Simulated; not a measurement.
[Co(CNH)6]2+ (C₆H₆CoN₆²⁺), relaxed as a doublet with UKS r2SCAN-D4/def2-SVP, starting from the GFN2-xTB (ALPB water) geometry. Force threshold 0.03 eV/Å.

Start:

| atom | x (Å) | y (Å) | z (Å) |
| --- | --- | --- | --- |
| Co1 | -0.003 | -0.039 | -0.006 |
| C2 | 1.000 | -0.405 | -1.510 |
| N3 | 1.668 | -0.658 | -2.413 |
| H4 | 2.260 | -0.885 | -3.191 |
| C5 | -1.020 | 0.324 | 1.487 |
| N6 | -1.697 | 0.565 | 2.387 |
| H7 | -2.294 | 0.773 | 3.166 |
| C8 | 0.630 | 1.689 | 0.002 |
| N9 | 1.045 | 2.763 | 0.018 |
| H10 | 1.412 | 3.697 | 0.037 |
| C11 | -0.645 | -1.767 | -0.019 |
| N12 | -1.059 | -2.841 | -0.034 |
| H13 | -1.423 | -3.777 | -0.049 |
| C14 | 1.614 | -0.664 | 1.298 |
| N15 | 2.054 | -0.932 | 2.329 |
| H16 | 2.442 | -1.166 | 3.224 |
| C17 | -1.628 | 0.617 | -1.325 |
| N18 | -2.009 | 1.130 | -2.285 |
| H19 | -2.349 | 1.575 | -3.116 |

| step | energy (eV) | largest force component (eV/Å) | SCF passes |
| --- | --- | --- | --- |
| 1 | -52842.7261 | 1.541 | 45 |
| 2 | -52842.8732 | 0.623 | 31 |
| 3 | -52842.9198 | 1.141 | 34 |
| 4 | -52842.9335 | 0.611 | 33 |
| 5 | -52842.9603 | 0.241 | 28 |
| 6 | -52842.9670 | 0.028 | 27 |
| 7 | -52842.9678 | 0.096 | 27 |
| 8 | -52842.9681 | 0.069 | 29 |
| 9 | -52842.9682 | 0.001 | 29 |

Force components are those of the run's own axes.

End:

```xyz
19

Co   -0.001   -0.001   -0.001
C     1.183   -0.438   -1.400
N     1.912   -0.708   -2.263
H     2.548   -0.944   -3.017
C    -1.184    0.434    1.398
N    -1.914    0.701    2.262
H    -2.551    0.935    3.015
C     0.719    1.738    0.066
N     1.164    2.811    0.107
H     1.551    3.747    0.142
C    -0.720   -1.741   -0.067
N    -1.163   -2.814   -0.108
H    -1.550   -3.751   -0.144
C     1.483   -0.670    1.465
N     2.270   -1.022    2.246
H     2.956   -1.329    2.927
C    -1.482    0.670   -1.464
N    -2.267    1.033   -2.242
H    -2.953    1.349   -2.921
```

By distances, no bond broke or formed. The bond that changes most is Co1–C8, from 1.84 to 1.88 Å (atoms count from 1).

The force fell under the threshold at step 6, but the optimiser went on. No frequencies were taken in this run, so the end may be a saddle point.

It took 22 s on 2 threads of AMD EPYC 7R13 on a shared host and a share (18 GiB) of an NVIDIA H100 80GB HBM3, peak host memory 0.97 GiB.
